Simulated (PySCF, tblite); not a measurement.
Isomers of C6H14P2. Computed with GFN2-xTB (tblite): harmonic, unscaled wavenumbers at the GFN2-xTB geometry, gas phase. This tight-binding method is rough: wavenumbers can miss measured ones by several per cent, in bad cases by 10 to 20. Modes of hydrogen on phosphorus can be 10 to 20 % off. One conformer each.

Electronic energies: PBE0/pcSseg-1 single points on the GFN2-xTB geometries (PySCF, gas phase).

```
             SMILES  electronic energy, lowest = 0 (kJ/mol)
      C=C(C)P(CC)CP                                    55.8
C=[P@](C)(/C=C/C)CP                                   193.3
       CP(CCP)C1CC1                                    61.5
      C=CCP(C)P(C)C                                     0.0
```

Q: How do GFN2-xTB zero-point energies change the relative energies?

A: 
```tsv
SMILES	ZPE (kJ/mol)	of it from modes above 1550 cm⁻¹	electronic (kJ/mol)	with ZPE, lowest = 0 (kJ/mol)	lowest mode (cm⁻¹)	rings
C=CCP(C)P(C)C	476.0	262.5	0.0	0.0	39	0
C=C(C)P(CC)CP	470.4	252.8	55.8	50.2	22	0
CP(CCP)C1CC1	474.0	243.1	61.5	59.4	38	1
C=[P@](C)(/C=C/C)CP	458.1	251.7	193.3	175.4	54	0
```

The zero-point energies span 17.9 kJ/mol, from `C=[P@](C)(/C=C/C)CP` to `C=CCP(C)P(C)C`. The order is unchanged.

Q: And how do the electronic energies of GFN2-xTB itself compare?

A: `C=CCP(C)P(C)C` 0.0; `C=C(C)P(CC)CP` 51.0; `CP(CCP)C1CC1` 28.5; `C=[P@](C)(/C=C/C)CP` 182.0 kJ/mol, lowest = 0. Against the energies above, taken from the same isomer `C=CCP(C)P(C)C`, the largest difference is 33.0 kJ/mol.

Q: What do entropy and thermal enthalpy add at 298.15 K and 1 bar (rigid rotor, harmonic oscillator, one conformer each)?

A: 
| SMILES | point group | symmetry number | S (J/(mol K)) | H − H(0) (kJ/mol) | ZPE + H − H(0) − TS (kJ/mol) |
| --- | --- | --- | --- | --- | --- |
| C=CCP(C)P(C)C | C1 | 1 | 469.8 | 36.16 | 372.1 |
| CP(CCP)C1CC1 | C1 | 1 | 450.3 | 32.74 | 372.4 |
| C=[P@](C)(/C=C/C)CP | C1 | 1 | 459.4 | 35.81 | 356.9 |

Not tabulated: `C=C(C)P(CC)CP` (lowest mode only 22 cm⁻¹).

Wall times with 22 atoms in the input, where recorded: PBE0/pcSseg-1 NMR shielding in PySCF (4 runs), 44 s to 2 min each. They ran on one thread of Arm Neoverse N1 or Arm Neoverse V1 (where recorded). Some hosts were shared, so the times are rough.
